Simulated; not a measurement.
Basis sets compared for GaCl2(CN) (GaCNCl2). Charge 0, multiplicity 1. Geometry PBE-D4/def2-SVP. The program on 4 threads of Intel Xeon Platinum 8488C on a shared host; times are rough, and most runs start from earlier orbitals.

```xyz
5

Ga    0.3741   -0.4091    0.1619
Cl   -0.1929   -2.4641    0.0929
Cl    2.3257    0.1309    0.8315
C    -0.8731    0.9552   -0.3789
N    -1.6338    1.7871   -0.7074
```

The 6-31G sets use Cartesian d functions.

Binding counts from free atoms (Ga doublet, Cl doublet, C triplet, N quartet) in the same basis, without a counterpoise term.

| level | functions | energy (Eh) | HOMO (eV) | LUMO (eV) | binding per atom (eV) | wall time |
| --- | --- | --- | --- | --- | --- | --- |
| HF/STO-3G | 46 | -2901.3219 | -10.43 | 2.56 | – | 0.15 s |
| HF/6-31G | 73 | -2934.2394 | -13.29 | -0.06 | 2.15 | 0.35 s |
| PBE-D4/def2-SVP | 96 | -2936.8319 | -8.18 | -3.32 | 4.09 | 0.4 s |
| PBE0-D4/def2-SVP | 96 | -2936.9452 | -9.67 | -2.58 | 3.93 | 0.65 s |

(1) Estimate the rows for HF/def2-TZVP, PBE-D4/def2-TZVP, PBE0-D4/def2-TZVP (with forces).

Answers

(1) 
```csv
level,functions,energy (Eh),HOMO (eV),LUMO (eV),binding per atom (eV),wall time
HF/def2-TZVP,184,-2934.7478,-13.14,0.36,2.59,0.95 s
PBE-D4/def2-TZVP,184,-2937.5053,-8.37,-3.50,4.06,0.7 s
PBE0-D4/def2-TZVP (with forces),184,-2937.6139,-9.81,-2.71,3.91,1.7 s
```
